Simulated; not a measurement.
Ionisation ladder of astatine, from At I to At VI. Each ion is in the ground configuration listed by NIST, and IE = E(next ion) - E(this ion). Calculated with a radial shooting solver on a logarithmic mesh with Libxc functionals: Dirac Kohn-Sham, BLYP, spin-unpolarised, spherical densities, finite nucleus; open shells fill j = l - 1/2 first; Fermi nuclear charge, rms radius 5.5391 fm.

| species | configuration | E (hartree) | IE, Delta-SCF (eV) | -e(HOMO) (eV) | HOMO | <r> HOMO (bohr) | IE, NIST (eV) | kind | error (eV) |
|---|---|---|---|---|---|---|---|---|---|
| At I | [Hg] 6p5 | -22920.7090 | 9.313 | 5.623 | 6p3/2 | 2.79 | 9.318 | exp. | -0.004 |
| At II | [Hg] 6p4 | -22920.3668 | 17.297 | 13.167 | 6p3/2 | 2.59 | 17.88 | semi-emp. | -0.583 |
| At III | [Hg] 6p3 | -22919.7311 | 26.015 | 21.548 | 6p3/2 | 2.46 | 26.58 | semi-emp. | -0.565 |
| At IV | [Hg] 6p2 | -22918.7751 | 39.889 | 34.691 | 6p1/2 | 2.12 | 39.650 | semi-emp. | +0.239 |
| At V | [Hg] 6p1 | -22917.3092 | 50.622 | 45.173 | 6p1/2 | 2.05 | 50.390 | semi-emp. | +0.232 |
| At VI | [Hg] | -22915.4489 | 75.148 | 68.887 | 6s1/2 | 1.78 | 72 | theory | +3.148 |

Reference values: NIST Atomic Spectra Database (exp. = measured, semi-emp. = semi-empirical, theory = theoretical value adopted there). The ionisation energy per charge of the ion left behind rises most, in proportion, at At VI ([Hg]), from 10.124 to 12.525 eV. Against the entries that are not theoretical the mean signed error is -0.9 % and the largest -3.3 %. Spin polarisation and multiplet splitting are left out, so open shells lie too high by an amount that depends on their filling.

Beside tabulated values, note that spin-unpolarised runs miss the spin-polarisation part of the exchange energy of open shells.

Cost: 7 timed runs behind this took 0.2 to 5.3 s of wall time each (median 0.24 s), on one thread (processor not recorded).
